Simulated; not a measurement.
The numbers below are computed, except where a source is named.
The ytterbium ion Yb65+, 5 electrons, occupied as [He] 2s2 2p1 (the NIST ground configuration).

Level of theory: Dirac Kohn-Sham, BLYP, spin-unpolarised, spherical densities, point nucleus; open shells fill j = l - 1/2 first (a radial shooting solver on a logarithmic mesh with Libxc functionals).

Energy parts (eV):
total: -193176.71
kinetic: 226366.77
electron-nucleus: -424451.77
Hartree: 6944.74
exchange-correlation: -2036.45

Orbitals (lengths in bohr, moments of r in powers of bohr; r(max) is where P^2 peaks):
orbital  occ.  eigenvalue (eV)  <1/r>      <r^2>   r(max)       <r^4>  small-component weight
1s1/2       2        -68523.37  80.87  0.0005258  0.01235   7.411e-07                6.93e-02
2s1/2       2        -16659.60  20.41   0.007479  0.06897  0.00009529                1.68e-02
2p1/2       1        -16424.09  20.29   0.005270  0.05120  0.00005542                1.67e-02
2p3/2       0        -15255.76  17.46   0.006302  0.05723  0.00007559                1.55e-02

The highest occupied level is 2p1/2 at -16424.1 eV. The density falls to 0.001 e/bohr^3 at r = 0.31 bohr.

Run on one thread of a shared host, so times are rough (Arm Neoverse N1): 0.05 s of CPU time, 0.05 s wall, 13 iterations on 2476 mesh points.
